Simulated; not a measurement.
The first iterations of a band of H2S + H4O3Si (11 atoms, charge 0, multiplicity 1).

Level of theory: RKS B3LYP-D4/def2-SVP.

- movable images: 9
- climbing image: yes
- spring: 5.0 eV/Å²
- optimiser: quadratic models (default)
- start path: through a guess of the saddle point
- force threshold: 0.05 eV/Å
- iteration limit: 60
- end points: relaxed

First end point:

```xyz
11
Properties=species:S:1:pos:R:3
Si -0.371 -0.308 0.094
H -0.617 -0.259 1.548
O 1.223 -0.044 -0.313
H 1.710 -0.826 -0.602
O -1.314 0.883 -0.549
H -1.107 1.177 -1.444
O -0.672 -1.822 -0.525
H -1.534 -2.218 -0.354
S 1.916 2.629 1.689
H 1.950 1.600 0.808
H 1.908 1.789 2.748
```

Last end point:

```xyz
11
Properties=species:S:1:pos:R:3
Si -0.002 0.545 -0.468
H 1.034 -0.811 2.554
O 1.306 -0.089 -1.253
H 1.751 -0.826 -0.819
O -1.132 0.968 -1.592
H -1.075 0.495 -2.431
O -0.475 -0.658 0.582
H -1.181 -0.429 1.200
S 0.323 2.372 0.595
H 1.063 1.781 1.563
H 1.479 -0.749 3.169
```

| iteration | highest image above the first end (eV) | largest band force component (eV/Å) |
| --- | --- | --- |
| 1 | 10.787 | 38.267 |
| 2 | 2.978 | 7.138 |
| 3 | 2.462 | 3.567 |
| 4 | 2.071 | 1.603 |
| 5 | 1.597 | 1.356 |
| 6 | 1.624 | 1.123 |
| 7 | 1.746 | 2.189 |
| 8 | 1.782 | 0.515 |
| 9 | 2.048 | 0.612 |
| 10 | 1.937 | 0.665 |

Task: Does the band converge within its limit, and where does its top end?

Result: The run converged. It ended after 31 iterations with the highest image 2.013 eV above the first end. The profile has 2 maxima (images 4, 8) with wells between them (image 7): this band takes more than one step, which may be the mechanism or a detour left from its start path. Neighbouring images differ by up to 1.7 eV, so the band resolves the path poorly. A vibrational analysis at the climbing image gives one clearly imaginary mode, 1067i cm⁻¹: a first-order saddle point. The orbitals stay closed-shell, which can raise the energy where a bond breaks towards radicals; this wasn't checked here.

Time of the run: 11 min on 4 threads of Arm Neoverse N1, on a shared host, peak memory 0.26 GiB.
